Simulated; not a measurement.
`CO[SiH](F)N=C=O` + `BCO` → `B[SiH](F)OC` + `O=C=NCO`  (formal exchange of groups at the Si–N bond)

Gas-phase electronic energies from the program, PBE0-D4/def2-TZVP geometries. CCSD(T)/CBS adds triple-zeta CCSD(T) − MP2 to the extrapolated MP2 energy (def2 sets, frozen cores). DFT in def2-TZVPP. Each species was taken in one conformer, which may not be the lowest. Close contacts that the SMILES don't draw, and that count in the energies: O···B 1.68 Å in `BCO`.

```json
{"level": "BLYP-D4", "ΔE (kcal/mol)": "42.1", "difference from CCSD(T)/CBS": "-2.9"}
{"level": "PBE", "ΔE (kcal/mol)": "42.4", "difference from CCSD(T)/CBS": "-2.6"}
{"level": "BLYP", "ΔE (kcal/mol)": "41.3", "difference from CCSD(T)/CBS": "-3.7"}
{"level": "BHLYP", "ΔE (kcal/mol)": "43.3", "difference from CCSD(T)/CBS": "-1.7"}
{"level": "CAM-B3LYP", "ΔE (kcal/mol)": "44.2", "difference from CCSD(T)/CBS": "-0.8"}
{"level": "CCSD/def2-SVP", "ΔE (kcal/mol)": "41.7", "difference from CCSD(T)/CBS": "-3.3"}
{"level": "CCSD(T)/def2-SVP", "ΔE (kcal/mol)": "42.1", "difference from CCSD(T)/CBS": "-2.9"}
{"level": "CCSD(T)/def2-TZVPP", "ΔE (kcal/mol)": "44.9", "difference from CCSD(T)/CBS": "-0.1"}
{"level": "MP2/CBS(def2)", "ΔE (kcal/mol)": "47.8", "difference from CCSD(T)/CBS": "2.8"}
{"level": "CCSD/CBS(def2)", "ΔE (kcal/mol)": "44.3", "difference from CCSD(T)/CBS": "-0.7"}
{"level": "CCSD(T)/CBS", "ΔE (kcal/mol)": "45.0", "difference from CCSD(T)/CBS": "0"}
```

Largest T1 diagnostic among the species: 0.015.

At CCSD(T), def2-SVP lies −2.9 kcal/mol from the extrapolated value and def2-TZVPP −0.1 kcal/mol. From PBE to PBE0 (25 % exact exchange), in def2-TZVPP and without D4, ΔE moves by +0.9 kcal/mol.

CCSD(T)/CBS has its own doubt, a few kJ/mol and more with outer-core shells, so smaller differences from it don't rank the levels.

Wall-clock times of runs on species here (8 to 11 atoms): BLYP-D4/def2-TZVPP single point (4 runs), 1.2 to 11 s each on 2 to 4 threads, plus one NVIDIA H100 GPU for one of the runs; PBE0-D4/def2-TZVP vibrational analysis (4 runs), 49 s to 2 min each on 2 to 4 threads, plus one NVIDIA H100 GPU for one of the runs. They ran on various AMD EPYC and Arm Neoverse processors (where recorded). Some hosts and some GPUs were shared with other jobs. The program was a development build.
